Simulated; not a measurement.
Neutral livermorium, configuration [Rn] 5f14 6d10 7s2 7p4 (a chosen configuration; the ground configuration is not known).

Method: scalar-relativistic Kohn-Sham, Wu-Cohen GGA, spin-polarised, spherical densities, point nucleus; open shells are filled with parallel spins first (spin-orbit coupling, left out, can overturn this in heavy ions); computed with a radial shooting solver on a logarithmic mesh with Libxc functionals.

Energy parts (hartree):
| part | energy |
|---|---|
| total | -51903.5786 |
| kinetic | 73379.0828 |
| electron-nucleus | -142674.6547 |
| Hartree | 18123.5700 |
| exchange-correlation | -731.5767 |

Orbitals (lengths in bohr, moments of r in powers of bohr):
\begin{tabular}{lrrr}
orbital & occ. & eigenvalue (hartree) & <r^2> \\ \hline
1s up & 1 & -7887.349 & 0.0001203 \\
1s down & 1 & -7887.348 & 0.0001203 \\
2s up & 1 & -1637.701 & 0.001746 \\
2s down & 1 & -1637.701 & 0.001746 \\
2p up & 3 & -1179.747 & 0.001944 \\
2p down & 3 & -1179.747 & 0.001944 \\
3s up & 1 & -442.5759 & 0.01152 \\
3s down & 1 & -442.5755 & 0.01152 \\
3p up & 3 & -321.4239 & 0.01457 \\
3p down & 3 & -321.4235 & 0.01457 \\
3d up & 5 & -256.5843 & 0.01255 \\
3d down & 5 & -256.5840 & 0.01255 \\
4s up & 1 & -129.0270 & 0.05152 \\
4s down & 1 & -129.0265 & 0.05152 \\
4p up & 3 & -90.05929 & 0.06803 \\
4p down & 3 & -90.05877 & 0.06803 \\
4d up & 5 & -65.44004 & 0.07357 \\
4d down & 5 & -65.43951 & 0.07357 \\
4f up & 7 & -43.28417 & 0.06587 \\
4f down & 7 & -43.28366 & 0.06587 \\
5s up & 1 & -34.98724 & 0.1961 \\
5s down & 1 & -34.98629 & 0.1961 \\
5p up & 3 & -21.93762 & 0.2725 \\
5p down & 3 & -21.93673 & 0.2725 \\
5d up & 5 & -12.83956 & 0.3461 \\
5d down & 5 & -12.83846 & 0.3461 \\
6s up & 1 & -7.14442 & 0.7754 \\
6s down & 1 & -7.14197 & 0.7754 \\
5f up & 7 & -4.60960 & 0.4735 \\
5f down & 7 & -4.60811 & 0.4735 \\
6p up & 3 & -3.46011 & 1.232 \\
6p down & 3 & -3.45752 & 1.231 \\
6d up & 5 & -0.96673 & 2.270 \\
6d down & 5 & -0.95799 & 2.239 \\
7s up & 1 & -0.81964 & 4.246 \\
7s down & 1 & -0.79479 & 4.168 \\
7p up & 3 & -0.20764 & 10.40 \\
7p down & 1 & -0.16728 & 10.72 \\
\end{tabular}

The highest occupied level is 7p down at -4.552 eV. The density falls to 0.001 e/bohr^3 at r = 4.88 bohr.

The run behind this needed 0.6 s (wall time) on one thread (processor not recorded).
